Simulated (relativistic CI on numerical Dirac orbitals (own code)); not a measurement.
**Slater and spin-orbit integrals, Cf41+**

Method of calculation: Dirac-Coulomb-Breit CI, orbitals from a KLI potential per configuration, a model potential for QED, unscaled Slater integrals (own radial code, finite nucleus).

Slater integrals F^k, G^k are unscaled and averaged over j, outside the closed core [Ar] 3d10; ζ comes from projecting the Hamiltonian with its Breit term on Σ l·s of the shell.

- 4s2 4p6 4d10 4f11: F^2(4f,4f) = 358730, F^4(4f,4f) = 234130, F^6(4f,4f) = 171310, ζ(4f) = 41202 cm⁻¹; <r>(4f) = 0.2932, <r^2>(4f) = 0.09834 (bohr units).
- 4s2 4p6 4d9 4f12: ζ(4d) = 208630, F^2(4f,4f) = 358240, F^4(4f,4f) = 233780, F^6(4f,4f) = 171050, F^2(4d,4f) = 323130, F^4(4d,4f) = 209850, G^1(4d,4f) = 336160, G^3(4d,4f) = 229820, G^5(4d,4f) = 168220, ζ(4f) = 40942 cm⁻¹; <r>(4d) = 0.3104, <r^2>(4d) = 0.1104, <r>(4f) = 0.2935, <r^2>(4f) = 0.09857 (bohr units).
- 4s2 4p6 4d10 4f10 5s: F^2(4f,4f) = 361190, F^4(4f,4f) = 235830, F^6(4f,4f) = 172590, ζ(4f) = 41836, G^3(4f,5s) = 50091 cm⁻¹; <r>(4f) = 0.2915, <r^2>(4f) = 0.09718, <r>(5s) = 0.5201, <r^2>(5s) = 0.3019 (bohr units).

Averages of the first 10 configurations, taken without configuration mixing, which lowers the lowest level and can move excited configurations by several eV; other configurations of the list can lie among them:

```csv
Configuration,Parity,States,Average energy above the lowest level (eV)
4s2 4p6 4d10 4f11,odd,364,32.9
4s2 4p6 4d9 4f12,even,910,450.7
4s2 4p6 4d10 4f10 5s,even,2002,338.1
4s2 4p6 4d8 4f13,odd,630,872.0
4s2 4p6 4d10 4f9 5s2,odd,2002,658.3
4s2 4p6 4d10 4f10 5p,odd,6006,504.9
4s2 4p5 4d10 4f12,odd,546,904.2
4s2 4p6 4d10 4f10 5d,even,10010,689.1
4s 4p6 4d10 4f12,even,182,1328.1
4s2 4p4 4d10 4f13,odd,210,1776.5
```

The run behind this needed 1.9 s (wall time) on one thread (processor not recorded).
